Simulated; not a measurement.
A set of 12 reactions (ligand exchange), with CCSD(T)/CBS values in kJ/mol:

```json
{"reaction": "`O=C([SiH3])S[SiH3]` + `O[SiH2][AlH2]` → `[AlH2][SiH2]O[SiH3]` + `O=CS[SiH3]`", "ΔE": "-113.2"}
{"reaction": "`[SiH3]N[AsH2]` + H–F → `F[SiH3]` + `N[AsH2]`", "ΔE": "-69.7"}
{"reaction": "`N[Si@H](F)O[Si@@H](N)O` + CH₃NH₂ → `CN[SiH](N)O` + `N[SiH](O)F`", "ΔE": "66.7"}
{"reaction": "`OP(O)[SeH]` + PH₃ → `P[SeH]` + `OPO`", "ΔE": "12.4"}
{"reaction": "`[SiH3][GaH2]` + HCl → `[Cl][GaH2]` + SiH₄", "ΔE": "-115.6"}
{"reaction": "`O[B](F)[AlH][F]` + `[NH2][GeH3]` → `OB(F)[NH][GeH3]` + `[F][AlH2]`", "ΔE": "-142.3"}
{"reaction": "`C[CH]([SiH3])[SnH3]` + `CC(=O)O` → `CC(=O)O[SiH3]` + `C[CH2][SnH3]`", "ΔE": "-78.4"}
{"reaction": "`O[B](F)[AlH][F]` + `CNC` → `CN(C)B(O)F` + `[F][AlH2]`", "ΔE": "-131.5"}
{"reaction": "`OB(O)[SiH3]` + `CSS` → `CSSB(O)O` + SiH₄", "ΔE": "-102.9"}
{"reaction": "`Cl[SiH2]C[SiH2]Cl` + `CC(=O)O` → `CC(=O)O[SiH2]Cl` + `C[SiH2]Cl`", "ΔE": "-80.6"}
{"reaction": "`FC/C=N\\[SiH3]` + `C[AsH]C` → `C[As](C)[SiH3]` + `N=CCF`", "ΔE": "-4.1"}
{"reaction": "`NBOCF` + HBr → `NBBr` + `OCF`", "ΔE": "27.9"}
```

Isolated molecules relaxed with PBE0-D4/def2-TZVP; ΔE leaves out vibrations. CCSD(T)/CBS adds triple-zeta CCSD(T) − MP2 to the extrapolated MP2 energy (def2 sets, frozen cores). This one scheme is used for every species. DFT in def2-TZVPP. B3LYP here is the variant with VWN-RPA as its local correlation; programs differ in this. def2 core potentials past Kr. For As, Br, Ga, Ge, Se, Sn outer-core shells are correlated without core-valence functions, which leaves a few kJ/mol of doubt a bond. Scalar relativity is left out up to krypton. One conformer a species, not always the lowest.

(1) Give the mean, mean absolute and largest difference (level minus CCSD(T)/CBS, kJ/mol) for: PBE-D4, r2SCAN-D4, B3LYP-D4, ωB97X-V, ωB97M-V, PBE, r2SCAN, B3LYP, HF/def2-TZVPP, SCS-MP2/def2-TZVPP, CCSD/def2-TZVPP, SCS-MP2/def2-QZVPP, HF/CBS(def2), CCSD/CBS(def2). (Estimate.)

The largest T1 diagnostic in the set is 0.017, for `O=C([SiH3])S[SiH3]` (customary mark 0.02).

CCSD(T)/CBS is a level of theory with its own doubt, and the functionals carry their triple-zeta basis error, so these figures describe this set and don't rank the functionals.

Answers

(1) The calculation gave: 
```csv
level,mean,mean absolute,largest
PBE-D4,6.4,9.6,17.5
r2SCAN-D4,0.4,2.7,10.2
B3LYP-D4,0.6,2.4,6.1
ωB97X-V,-0.1,2.5,-6.2
ωB97M-V,-0.6,2.3,4.8
PBE,5.9,10.1,20.1
r2SCAN,0.3,2.9,9.6
B3LYP,-0.2,5.6,-15.6
HF/def2-TZVPP,-9.0,16.4,-29.0
SCS-MP2/def2-TZVPP,-3.6,5.1,-10.0
CCSD/def2-TZVPP,-1.5,3.4,-6.6
SCS-MP2/def2-QZVPP,-3.4,4.8,-10.3
HF/CBS(def2),-9.0,17.4,-31.2
CCSD/CBS(def2),-1.0,2.4,-5.3
```

Wall times of runs on species here (2 to 14 atoms): PBE-D4/def2-TZVPP single point (44 runs), 0.2 to 15 s each on 2 to 4 threads, plus one NVIDIA H100 GPU for 3 of the runs; B97M-V/def2-TZVPP single point (36 runs), 0.45 to 21 s each on 2 to 4 threads, plus one NVIDIA H100 GPU for one of the runs; CCSD(T)/def2-QZVPP single point (9 runs), 0.75 to 14 s each on 2 to 4 threads, plus one NVIDIA H100 GPU for one of the runs; PBE0-D4/def2-TZVP vibrational analysis (36 runs), 1.2 s to 4 min each on 2 to 4 threads, plus one NVIDIA H100 GPU for 2 of the runs. They ran on various AMD EPYC, Arm Neoverse and Intel Xeon processors (where recorded). Some hosts and some GPUs were shared with other jobs. The program was a development build.
